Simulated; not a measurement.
```yaml
crystal:
  periodic: [false, false, false]
  atoms:
    - {symbol: N, position_ang: [0.747782, 1.292954, 1.547985]}
    - {symbol: In, position_ang: [0.545776, 0.103889, -0.063389]}
    - {symbol: O, position_ang: [1.882506, 0.809478, -1.369977]}
    - {symbol: B, position_ang: [-0.946704, -1.498698, -0.488732]}
    - {symbol: S, position_ang: [-2.694991, -1.294743, -0.525424]}
    - {symbol: H, position_ang: [1.594683, 1.837701, 1.617334]}
    - {symbol: H, position_ang: [0.461409, 0.980030, 2.462237]}
    - {symbol: H, position_ang: [1.851858, 0.380685, -2.227054]}
    - {symbol: H, position_ang: [-0.615975, -2.620854, -0.729886]}
    - {symbol: H, position_ang: [-2.826354, 0.009569, -0.223094]}
basis:
  gaussian: {orbitals: def2-mTZVP}
hamiltonian: {xc: {name: HF}}
correlation: {active_space: {window: {electrons: 3, orbitals: 2}}}
output: {forces: true}
```

```sh
$ dft run in.yaml --threads 4 --pin off --events-out ev --progress --plain --max-ram 10444MiB
```

How does the program answer? (An estimate is asked.)

The calculation gave: The run stopped with an error.
```
Functional definition: HF
1349 factors; integrals over basis functions are off by at most 1.1e-3 eV
mean field evaluation 1: about -20230.2825 eV, gradient 5.8e1 eV
mean field evaluation 2: about -20230.3872 eV, gradient 5.8e1 eV
mean field evaluation 4: about -20237.6914 eV, gradient 4.4e0 eV
mean field evaluation 8: about -20237.7969 eV, gradient 5.4e-1 eV
mean field -20237.79834901 eV, -743.7253716538 hartree, gradient 1.0e-6 eV, S^2 0.000000; 0 other end points of the search recorded, 0 dependent functions left out
reference -20237.79834901 eV, -743.7253716538 hartree; 31, 31 occupied and 104, 104 virtual orbitals, 1349 factors
Error: 3 electrons in 2 orbitals form no window around the highest filled level of the reference
```

The run that failed lasted 1.4 s of wall time on 4 threads of AMD EPYC 7R13. The host was shared, so the time is rough. The program was a development build.
